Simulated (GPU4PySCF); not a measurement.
Si(Ph)(OMe)3 (C₉H₁₄O₃Si), SMILES CO[Si](OC)(OC)c1ccccc1.

Geometry: ωB97X-D3(BJ)/def2-TZVP. The isomer is the one that the SMILES or the coordinates give; other isomers of the formula were not compared. Other conformers were not sampled.

Vertical ionisation energy (IE) and electron affinity (EA) in eV. Rows of orbital energies are one-electron estimates. Where ΔSCF, EOM or ADC give a negative EA the extra electron is unbound and the value depends on the basis.

```tsv
level	IE	EA
−ε(HOMO), −ε(LUMO), ωB97M-V/def2-TZVPD (GPU4PySCF)	___	___
−ε(HOMO), −ε(LUMO), PBE/def2-TZVPD (GPU4PySCF)	6.30	1.55
```

**Question.** Fill in the missing entries. (The exact figures need the calculation; the answer reports its results.)

**Answer.** 
- −ε(HOMO), −ε(LUMO), ωB97M-V/def2-TZVPD (GPU4PySCF), IE: 9.46
- −ε(HOMO), −ε(LUMO), ωB97M-V/def2-TZVPD (GPU4PySCF), EA: -0.87
